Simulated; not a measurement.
[RuCp2]+ (C₁₀H₁₀Ru⁺). The state is a quartet with charge 1. Geometry r2SCAN-D4/def2-SVP; atoms count from 1.

```xyz
21

Ru   -0.462   -0.451    0.096
C     0.688   -0.481   -1.922
C     0.146   -1.793   -1.685
C     0.748   -2.308   -0.511
C     1.657   -1.312   -0.008
C     1.694   -0.229   -0.944
H     0.430    0.164   -2.764
H    -0.614   -2.287   -2.293
H     0.537   -3.274   -0.048
H     2.291   -1.425    0.873
H     2.310    0.667   -0.869
C     0.163    1.617    1.368
C    -0.692    0.655    2.026
C    -1.926    0.592    1.295
C    -1.754    1.378    0.105
C    -0.481    2.058    0.205
H     1.165    1.898    1.698
H    -0.491    0.180    2.988
H    -2.827    0.050    1.589
H    -2.509    1.557   -0.662
H    -0.073    2.744   -0.539
```

In the def2 sets Ru takes a core potential; there is no spin–orbit coupling. At PBE0-D4/def2-TZVP a doublet of charge 1 lies 1.96 eV below the quartet, each at its own geometry.

Question: Estimate the Mulliken populations from the PBE0/def2-TZVP orbitals of the program.

Answer: 
| atom | charge (e) | spin (α − β) | d electrons |
| --- | --- | --- | --- |
| Ru1 | 0.39 | 2.31 | 6.54 |
| C2 | -0.11 | -0.07 | – |
| C3 | -0.13 | 0.13 | – |
| C4 | -0.15 | 0.13 | – |
| C5 | -0.12 | -0.08 | – |
| C6 | -0.10 | 0.26 | – |
| H7 | 0.18 | 0.00 | – |
| H8 | 0.19 | -0.01 | – |
| H9 | 0.19 | 0.00 | – |
| H10 | 0.18 | 0.00 | – |
| H11 | 0.17 | -0.01 | – |
| C12 | -0.08 | 0.12 | – |
| C13 | -0.12 | 0.02 | – |
| C14 | -0.24 | 0.07 | – |
| C15 | -0.12 | 0.00 | – |
| C16 | -0.07 | 0.14 | – |
| H17 | 0.18 | -0.01 | – |
| H18 | 0.19 | 0.00 | – |
| H19 | 0.20 | 0.00 | – |
| H20 | 0.19 | 0.00 | – |
| H21 | 0.18 | -0.01 | – |
Mulliken values and Mayer orders depend strongly on the basis.

Question: Where does the spin sit?

Answer: Summed by element: Ru 2.31, C 0.72, H -0.03, of 3 unpaired in all. Largest on single atoms: Ru1 2.31, C6 0.26, C16 0.14.

Question: And the Mayer bond orders between bonded heavy atoms (over 0.3)?

Answer: Ru1–C2 0.41 (2.32 Å); Ru1–C3 0.41 (2.31 Å); Ru1–C4 0.41 (2.30 Å); Ru1–C5 0.45 (2.29 Å); Ru1–C6 0.31 (2.40 Å); Ru1–C13 0.51 (2.24 Å); Ru1–C14 0.53 (2.16 Å); Ru1–C15 0.51 (2.24 Å); C2–C3 1.15 (1.44 Å); C2–C6 1.21 (1.43 Å); C3–C4 1.27 (1.42 Å); C4–C5 1.15 (1.44 Å); C5–C6 1.18 (1.43 Å); C12–C13 1.11 (1.45 Å); C12–C16 1.34 (1.40 Å); C13–C14 1.19 (1.44 Å); C14–C15 1.19 (1.44 Å); C15–C16 1.11 (1.45 Å).
